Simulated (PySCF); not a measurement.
These are TPSSh-D3(BJ)/def2-TZVP // B3LYP-D3(BJ)/def2-SVP run with PySCF values and carry that method's errors. Isolated molecules, 0 K electronic values unless said otherwise. 

Reference species (SMILES): `c1(C)ccc2ccccc2n1` (neutral, multiplicity 1).

```
Property                 Result
----------------------  -------
HOMO–LUMO gap           4.30 eV
S1 oscillator strength    0.001
```

Changed species: `Cc1ccc2cccnc2c1`.

Problem. What does the change do to the HOMO–LUMO gap and S1 oscillator strength?

Solution. the HOMO–LUMO gap drops by 0.06 eV, to 4.24 eV; the S1 oscillator strength hardly moves.
